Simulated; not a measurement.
The numbers below are computed, except where a source is named.
Species: In4+. Configuration: [Ar] 3d10 4s1.75 4p6 4d9 5d0.25 (fractional occupations, a model configuration). Level of theory: scalar-relativistic Kohn-Sham, PBE, spin-unpolarised, spherical densities, finite nucleus; Fermi nuclear charge, rms radius 4.6156 fm (a radial shooting solver on a logarithmic mesh with Libxc functionals).

Normalised radial functions P(r) = r R(r), r in bohr:

r              3s       4d       5s
0.004378   0.3894   0.0001   0.0700
0.006798   0.5129   0.0004   0.0922
0.01056    0.6189   0.0014   0.1111
0.01639    0.6332   0.0047   0.1133
0.02525    0.4419   0.0147   0.0781
0.0392    -0.0644   0.0435  -0.0141
0.06086   -0.7664   0.1159  -0.1395
0.09375   -1.0696   0.2587  -0.1842
0.1456    -0.2264   0.4578  -0.0096
0.226      1.3738   0.5359   0.2587
0.3509     1.8690   0.1974   0.1376
0.5406     0.9144  -0.5208  -0.3438
0.8394     0.1485  -1.0241  -0.2788
1.303      0.0056  -0.8278   0.4906
2.007      0.0000  -0.3423   0.8143
3.117      0.0000  -0.0588   0.3909
4.84       0.0000  -0.0027   0.0512
7.515      0.0000  0.0000   0.0010

3s: eigenvalue -841.37 eV, 2 radial nodes at r = 0.0375, 0.155 bohr, <r> = 0.349 bohr, 90 % of the charge inside 0.513 bohr. 4d: eigenvalue -67.626 eV, 1 radial node at r = 0.400 bohr, <r> = 1.10 bohr, 90 % of the charge inside 1.68 bohr. 5s (empty): eigenvalue -46.571 eV, 4 radial nodes at r = 0.0372, 0.148, 0.399, 1.00 bohr, <r> = 2.07 bohr, 90 % of the charge inside 2.95 bohr.

Timing: the run behind this took 0.16 s (wall time) on one thread (processor not recorded).
